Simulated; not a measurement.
Reaction (redistribution): `[SiH3][SnH2][Cl]` + `C=CN([SiH3])C(C)(C)C` → `C=[CH][SnH2][Cl]` + `CC(C)(C)N([SiH3])[SiH3]`

Program: an electronic-structure code. Geometries: PBE0-D4/def2-TZVP. ΔE: electronic, gas phase. CBS: MP2 limit from def2 TZ/QZ plus the TZ coupled-cluster correction, frozen cores. Elements past krypton have def2 core potentials. For Sn outer-core shells are correlated without core-valence functions, which leaves a few kJ/mol of doubt a bond. One conformer a species, not always the lowest.

```json
{"species": "`[SiH3][SnH2][Cl]`", "CCSD(T)/CBS(def2) energy (Eh)": "-965.91856"}
{"species": "`C=CN([SiH3])C(C)(C)C`", "CCSD(T)/CBS(def2) energy (Eh)": "-581.12363"}
{"species": "`C=[CH][SnH2][Cl]`", "CCSD(T)/CBS(def2) energy (Eh)": "-752.92130"}
{"species": "`CC(C)(C)N([SiH3])[SiH3]`", "CCSD(T)/CBS(def2) energy (Eh)": "-794.14113"}
```

Q: Work out ΔE.

A: ΔE = (-752.92130) + (-794.14113) − (-965.91856) − (-581.12363) = -0.02024 Eh = -0.55 eV.

Largest T1 diagnostic among the species: 0.012.

Leaving LDA and LC-ωPBE aside and taking each functional with its dispersion term where it has one, the values, not all of them listed here, spread over 0.26 eV, from ωB97M-V to PBE-D4. LDA lies +0.08 eV from PBE without D4. From BLYP to BHLYP (50 % exact exchange), in def2-TZVPP and without D4, ΔE moves by −0.14 eV. At CCSD(T), def2-SVP lies +0.20 eV from the extrapolated value and def2-TZVPP −0.01 eV.

Wall times of runs on species here (8 to 23 atoms): CCSD(T)/def2-SVP single point (4 runs), 3.1 to 4.5 s each on 2 to 4 threads, plus one NVIDIA H100 GPU for 2 of the runs; PBE0-D4/def2-TZVP vibrational analysis (2 runs), 77 s to 2.5 min each on 2 to 4 threads. They ran on AMD EPYC 7R13 or Intel Xeon Platinum 8488C (where recorded). Some hosts and some GPUs were shared with other jobs. The program was a development build.
